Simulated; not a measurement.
Q: All-electron atom: Cm IV in [Rn] 5f7. Method: non-relativistic Kohn-Sham, Slater X-alpha with alpha = 0.611, spin-polarised, spherical densities, point nucleus; open shells are filled with parallel spins first (spin-orbit coupling, left out, can overturn this in heavy ions); relativity is left out, which matters for an element this heavy; computed with a radial shooting solver on a logarithmic mesh with Libxc functionals. Some entries of the table are withheld. Estimate them.

orbital,occ.,eigenvalue (hartree),r(max) (bohr)
1s down,1,-4028.909,0.01046
1s up,1,-4028.909,0.01046
2s up,1,-705.1644,0.05656
2s down,1,-705.1601,0.05656
2p up,3,-683.3279,0.04373
2p down,3,-683.3254,0.04373
3s up,1,-180.6599,0.1525
3s down,1,-180.6210,0.1525
3p up,3,-169.8624,0.1427
3p down,3,-169.8262,0.1427
3d up,5,-149.6375,0.1110
3d down,5,-149.6097,0.1110
4s up,1,-47.07385,0.3310
4s down,1,-47.05152,0.3310
4p up,3,-42.02142,0.3272
4p down,3,-41.99820,0.3272
4d up,5,-32.56807,0.3139
4d down,5,-32.54232,0.3140
4f up,7,-19.40870,0.2637
4f down,7,-19.37371,0.2638
5s up,1,-10.96901,0.6728
5s down,1,-10.82426,0.6715
5p up,3,-8.96056,0.6912
5p down,3,-8.81000,0.6896
5d up,5,-5.42014,(1)
5d down,5,-5.25889,(2)
6s up,1,-2.24426,1.431
6s down,1,-2.13334,1.445
6p up,3,-1.66940,1.560
6p down,3,-1.57939,1.584
5f up,7,-1.34059,(3)
5f down,0,-1.18280,(4)

A: 
(1) 5d up r(max) (bohr): 0.7365
(2) 5d down r(max) (bohr): 0.7342
(3) 5f up r(max) (bohr): 0.8826
(4) 5f down r(max) (bohr): 0.8805

Time and hardware: the run behind this needed 0.26 s of wall time on one thread (processor not recorded).
